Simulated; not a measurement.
The numbers below are computed, except where a source is named.
Task: Coulomb parameter of the 6d shell of neutral seaborgium in the model configuration [Rn] 5f14 6d5 7s1, as a second difference U = [E(n + 0.5) + E(n - 0.5) - 2 E(n)] / (0.5)^2 with all orbitals relaxed. "Bare": the charge of the atom changes with n. "Screened": the 7s shell takes up the change at fixed total charge, which measures U(6d,6d) + U(7s,7s) - 2 U(6d,7s). Level of theory: scalar-relativistic Kohn-Sham, r2SCAN, spin-unpolarised, spherical densities, finite nucleus; meta-GGA in the generalised Kohn-Sham scheme; Fermi nuclear charge, rms radius 5.97 fm (estimated from 0.836 A^(1/3) + 0.57 fm) (a radial shooting solver on a logarithmic mesh with Libxc functionals). Estimate both.

Result: U(bare) = 6.776 eV, U(screened by 7s) = 0.053 eV, against the Slater integral F0(6d,6d) = 10.288 eV with frozen orbitals. The step up makes a negative ion, whose loosely bound charge lowers the bare value.

Timing: 5 timed runs behind this took 0.12 to 0.32 s of wall time each (median 0.14 s), on one thread (processor not recorded).
